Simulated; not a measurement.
Nb4+, configuration [Ar] 3d10 4s1.75 4p6 4d1 5s0.25 (fractional occupations, a model configuration). Calculated with a radial shooting solver on a logarithmic mesh with Libxc functionals: Dirac Kohn-Sham, PBEsol, spin-unpolarised, spherical densities, finite nucleus; open shells are shared between the two j in proportion to 2j + 1; Fermi nuclear charge, rms radius 4.324 fm.

X-ray form factor f0, the Fourier transform of the density (f0(0) = 37):

sin(theta)/lambda (1/angstrom),f0 (electrons)
0.05,36.598
0.1,35.471
0.15,33.812
0.2,31.853
0.25,29.798
0.3,27.793
0.4,24.240
0.5,21.411
0.6,19.150
0.8,15.488
1,12.412
1.25,9.452
1.5,7.538
2,5.689

Run time: the calculation behind this took 0.14 s of wall time on one thread (processor not recorded).
